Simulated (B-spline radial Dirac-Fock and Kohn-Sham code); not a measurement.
**The Er-like isoelectronic sequence (68 electrons), Z = 90 to 103**

Level of theory: ΔSCF Dirac-Fock with Breit, self-energy and vacuum polarisation, finite nucleus, configuration average; a radial finite-basis atomic code. Binding energies in eV, tabulated ground configurations ([Xe] 4f14 throughout). Correlation and solid-state effects are left out.

```csv
ion,3p1/2,3d3/2,4s,4d5/2,outermost level,NIST ionisation energy
Th²²⁺,5356.6,4012.1,1839.3,1180.1,631.5 (5p3/2),650 ± 40
Pa²³⁺,5569.8,4169.3,1933.2,1248.4,673.8 (5p3/2),690 ± 40
U²⁴⁺,5788.8,4329.8,2029.6,1318.4,717.3 (5p3/2),730 ± 40
Np²⁵⁺,6013.8,4493.7,2129.0,1390.2,762.0 (5p3/2),770 ± 40
Pu²⁶⁺,6244.8,4661.1,2231.0,1463.7,807.9 (5p3/2),820 ± 40
Am²⁷⁺,6482.1,4831.7,2336.0,1539.0,855.0 (5p3/2),870 ± 40
Cm²⁸⁺,6725.8,5005.8,2443.9,1616.0,903.3 (5p3/2),910 ± 50
Bk²⁹⁺,6976.0,5183.3,2554.7,1694.8,952.8 (5p3/2),960 ± 50
Cf³⁰⁺,7232.8,5364.1,2668.4,1775.3,1003.5 (5p3/2),1010 ± 50
Es³¹⁺,7496.6,5548.4,2785.3,1857.5,1055.3 (5p3/2),1060 ± 50
Fm³²⁺,?,?,?,?,?,?
Md³³⁺,8045.4,5927.1,3028.2,2027.2,1162.7 (5p3/2),1160 ± 60
No³⁴⁺,8330.9,6121.6,3154.5,2114.6,1218.2 (5p3/2),1220 ± 60
Lr³⁵⁺,8624.0,6319.6,3284.1,2203.8,1274.9 (5p3/2),1280 ± 60
```

Problem. Fill in the row of Fm³²⁺.

Solution. 3p1/2 7767.4, 3d3/2 5736.1, 4s 2905.2, 4d5/2 1941.5, outermost 1108.4 (5p3/2), NIST 1110 ± 50 eV.

NIST's values are for the lowest levels; a dash marks a value that is missing or belongs to another shell. Their kind here: theoretical. 

Values without a named source are computed, but for edge energies of neutral atoms, which are taken from tables.
